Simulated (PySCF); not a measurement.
**Distorted geometries of [Hg(C2H2)2]2+**

[Hg(C2H2)2]2+ (singlet). PySCF 2.14.0, RKS r2SCAN, Hg def2-SVP with ECP60, C def2-SVP, H def2-SVP; non-relativistic Hamiltonian with scalar-relativistic core potentials where named; density fitting; no spin-orbit coupling. Relaxed geometry:

```xyz
9

Hg    0.0000    0.0000    0.0000
C     0.4380    0.4380    2.2487
C    -0.4380   -0.4380    2.2487
H     1.2023    1.2023    2.4288
H    -1.2023   -1.2023    2.4288
C     0.4380   -0.4380   -2.2487
C    -0.4380    0.4380   -2.2487
H     1.2023   -1.2023   -2.4288
H    -1.2023    1.2023   -2.4288
```

Q: Order these distorted geometries by energy above the relaxed one, lowest first.
A.
```xyz
9

Hg   -0.0221   -0.0340    0.0074
C     0.4469    0.4082    2.2263
C    -0.4459   -0.4168    2.2709
H     1.1859    1.1961    2.4510
H    -1.2011   -1.1714    2.4156
C     0.4208   -0.4472   -2.2316
C    -0.4689    0.4840   -2.2457
H     1.2481   -1.1934   -2.4414
H    -1.1636    1.1746   -2.4526
```
B.
```xyz
9

Hg   -0.0474   -0.0369    0.0109
C     0.4519    0.4691    2.2355
C    -0.4280   -0.4382    2.2650
H     1.2326    1.1802    2.4665
H    -1.2450   -1.1973    2.4276
C     0.4247   -0.4508   -2.2452
C    -0.4238    0.4621   -2.2662
H     1.2363   -1.2098   -2.4370
H    -1.2012    1.2216   -2.4571
```
C.
```xyz
9

Hg   -0.0321   -0.0323   -0.0170
C     0.4291    0.4056    2.2831
C    -0.4662   -0.4336    2.2643
H     1.2080    1.1986    2.4778
H    -1.2156   -1.2459    2.4365
C     0.4430   -0.3986   -2.2477
C    -0.4125    0.4407   -2.2845
H     1.2308   -1.1967   -2.4426
H    -1.1844    1.2623   -2.4698
```

A: B (0.09 eV), C (0.20 eV), A (0.38 eV).

Q: Which forces (eV/Å) act in the one that lies 0.38 eV up?

A: 
```
Hg   0.07  0.15 -0.16
C    1.65  1.81  0.23
C   -1.19 -1.25 -0.13
H   -0.09 -0.23 -0.18
H   -0.45 -0.42  0.19
C   -1.93  2.29 -0.21
C    5.97 -6.16  0.77
H   -0.86  0.69  0.24
H   -3.16  3.13 -0.75
```
Forces carry noise of the integration grid, about 0.01 to 0.03 eV/Å.

No frequency check is given that shows the relaxed geometry to be a minimum.

Cost: 4 timed runs behind this (inputs of 9 atoms) took 4.6 to 26 s of wall time each, on 2 threads of Arm Neoverse V2. The hosts were shared with other jobs, which can slow a run.
